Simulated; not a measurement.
Consider the formal exchange of groups at the Si–O bond: `[CH3][AlH][O][SiH3]` + `[SiH3]C1[SiH2]S1` → `[SiH3]C1([SiH3])[SiH2]S1` + `[CH3][AlH][OH]`.

Calculated with an electronic-structure code (gas phase, PBE0-D4/def2-TZVP geometries, no zero-point term in ΔE). CCSD(T)/CBS is the MP2 limit (def2-TZVPP, def2-QZVPP) plus CCSD(T) − MP2 in def2-TZVPP, frozen cores. Functionals use def2-TZVPP. B3LYP here is the variant with VWN-RPA as its local correlation; programs differ in this. One conformer a species, not always the lowest.

| level | ΔE (kcal/mol) |
| --- | --- |
| r2SCAN-D4 | 21.4 |
| B3LYP-D4 | 22.0 |
| ωB97X-V | 21.9 |
| r2SCAN | 21.8 |
| PBE0 | 21.0 |
| B3LYP | 25.0 |
| CCSD/def2-TZVPP | 22.7 |
| HF/def2-QZVPP | 30.2 |

Q: What does CCSD(T)/CBS give? (Best estimate.)

A: Computed: +20.7 kcal/mol. The listed levels differ from it by 0.7, 1.3, 1.2, 1.1, 0.3, 4.3, 2.0, 9.5 kcal/mol.

Largest T1 diagnostic among the species: 0.013.

The D4 term adds −3.0 kcal/mol with B3LYP and −1.6 kcal/mol with PBE0; it sums over pairs of atoms, weighted by their polarisabilities, and B3LYP, whose exchange is more repulsive, gets the larger term. In def2-TZVPP, CCSD(T) changes the Hartree–Fock value by −8.6 kcal/mol (the triples alone add −1.5 kcal/mol) and MP2 changes it by −9.6 kcal/mol.

CCSD(T)/CBS has its own doubt, a few kJ/mol and more with outer-core shells, so smaller differences from it don't rank the levels.

Wall-clock times of runs on species here (8 to 13 atoms): PBE0-D4/def2-TZVPP single point (4 runs), 3.4 to 6.5 s each; B3LYP-D4/def2-TZVPP single point (4 runs), 4.4 to 9.5 s each; MP2/def2-QZVPP single point (4 runs), 18 to 54 s each; CCSD(T)/def2-TZVPP single point (4 runs), 38 s to 11 min each. They ran on 2 to 4 threads of Arm Neoverse V1 or Arm Neoverse V2 (where recorded). Some hosts were shared, and the program was a development build.
